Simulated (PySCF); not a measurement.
Cartesian coordinates in Å; atom numbers follow the order of the lines, from 1:
```xyz
17

Zr    0.0985   -0.0439    0.0035
N     0.0586   -0.0186    2.3865
C     0.0113   -0.0002    3.5365
C    -0.0478    0.0245    4.9814
H     0.4557    0.9269    5.3566
H     0.4572   -0.8633    5.3878
H    -1.0960    0.0295    5.3121
N     0.0476   -0.0082   -2.3801
C    -0.0128    0.0094   -3.5294
C    -0.0891    0.0303   -4.9736
H    -0.7221   -0.7972   -5.3240
H     0.9186   -0.0830   -5.3980
H    -0.5177    0.9848   -5.3108
F     1.9721   -0.0552    0.5173
F    -1.7897   -0.0637    0.4637
F     0.1102    1.8441   -0.4549
F     0.1166   -1.9168   -0.5143
```

- structure optimised with PBE0-D3(BJ)/def2-SVP
- NMR shieldings at KT2/pcSseg-1 (def2-TZVP on Zr)/GIAO
- code: PySCF
- in vacuum, a single conformation, scalar relativity only through the core potential, equivalent nuclei averaged

References, each an isolated molecule treated in the same way: ¹³C (σ = 183.22 ppm), ¹H (σ = 31.18 ppm) against TMS; ¹⁵N (σ = 264.30 ppm) vs NH3; ¹⁹F (σ = 138.57 ppm) against CFCl3.

| atoms | nucleus | count | δ (ppm) |
| --- | --- | --- | --- |
| N2/N8 | ¹⁵N | 2 | 243.4 |
| H5/H6/H7/H11/H12/H13 | ¹H | 6 | 2.13 |
| F14/F15/F16/F17 | ¹⁹F | 4 | ? |
| C4/C10 | ¹³C | 2 | ? |
| C3/C9 | ¹³C | 2 | 110.1 |

Q: Fill in the missing shifts.

A: 
- C4/C10: 1.6 ppm, carbon bonded to C, 3 H
- F14/F15/F16/F17: 144.4 ppm, fluorine bonded to Zr

Zr is described by an effective core potential, so it has no shielding of its own here; spin–orbit effects on the atoms bonded to it, which can be large, are absent, and the values of these neighbours are rough. Shifts are as computed, not scaled to solution data. Of 1309 compounds with measured shifts, 239 miss one by over three times the rms of a fit or turn the order of signals round; such compounds aren't used in these exercises. Unscaled 19F shifts against computed CFCl3 carry errors that often reach 10 to 50 ppm. Experimental scales use liquid or dissolved standards, which lie at an offset from isolated NH3 (liquid NH3: subtract about 20 ppm). Unscaled 15N shifts of sp2 nitrogen come out 20 to 40 ppm too high even then.

Timing: the KT2/pcSseg-1 Zr:def2-TZVP NMR shielding run behind this (17 atoms in its input) took 1.7 min of wall time on one thread of Intel Xeon Platinum 8259CL, with a peak memory of 1.3 GiB. The host was shared, so the time is rough.
